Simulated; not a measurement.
Mt79+, 30 electrons, occupied as [Ar] 3d10 4s2. Method: scalar-relativistic Kohn-Sham, PBEsol, spin-polarised, spherical densities, finite nucleus; Fermi nuclear charge, rms radius 6.02 fm (estimated from 0.836 A^(1/3) + 0.57 fm); computed with a radial shooting solver on a logarithmic mesh with Libxc functionals.

Unscreened Slater integrals over Kohn-Sham orbitals (hartree). They are taken over the spin-up orbitals. Empty in this configuration: 4p.

F0(4s,4s): 4.0854
F0(4s,3d): 5.0453
G2(4s,3d): 0.54276
F0(4s,3p): 4.9643
G1(4s,3p): 0.55177
F0(4s,3s): 5.0319
G0(4s,3s): 0.41231
F0(4s,4p): 3.9334
G1(4s,4p): 2.5557
F0(3d,3d): 8.3391
F2(3d,3d): 4.2861
F4(3d,3d): 2.7669
F0(3d,3p): 7.8525
F2(3d,3p): 3.7738
G1(3d,3p): 4.1172
G3(3d,3p): 2.7313
F0(3d,3s): 8.1487
G2(3d,3s): 3.5819
F0(3d,4p): 4.7868
F2(3d,4p): 1.4503
G1(3d,4p): 0.46796
G3(3d,4p): 0.48094
F0(3p,3p): 7.5891
F2(3p,3p): 3.7583
F0(3p,3s): 7.8197
G1(3p,3s): 5.0606
F0(3p,4p): 4.7161
F2(3p,4p): 1.5317
G0(3p,4p): 0.42871
G2(3p,4p): 0.50959
F0(3s,3s): 8.0946
F0(3s,4p): 4.7747
G1(3s,4p): 0.51851
F0(4p,4p): 3.8052
F2(4p,4p): 1.9516

The run behind this took 0.23 s of wall time on one thread (processor not recorded).
